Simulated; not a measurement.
The numbers below are computed, except where a source is named.
Fractional charge and spin in the 7s shell of rutherfordium: the spin-up occupation runs from 0 to 1 and the spin-down occupation from 0 to 1; the fullest corner is Rf, [Rn] 5f14 6d(up 1, down 1) 7s(up 1, down 1). Code: a radial shooting solver on a logarithmic mesh with Libxc functionals. Model: scalar-relativistic Kohn-Sham, PBE, spin-polarised, spherical densities, point nucleus. Energy (eV) above the fullest corner. The planes named below are the two flat planes that join the four corners, with an edge along up + down = one added electron.

down \ up,0,0.5,1
0,24.141,15.585,8.647
0.5,15.585,8.833,3.611
1,8.647,3.611,0.000

Corners above the fullest one (they belong to Rf+ and the next ion): (up 1, down 0) 8.647 eV, (up 0, down 1) 8.647 eV, (up 0, down 0) 24.141 eV. With half an added electron in each spin the energy lies 0.186 eV from the planes, and with half an added electron in spin up alone -0.810 eV. The planes are only a guide here: the flat-plane condition holds for ground states with one frontier orbital, while this shell lies below other occupied shells, so the corners above the fullest one are inner-hole states and not the ground states of those ions.

Time and hardware: 6 timed runs behind this took 0.54 to 5.9 s of wall time each (median 0.56 s), on one thread (processor not recorded).
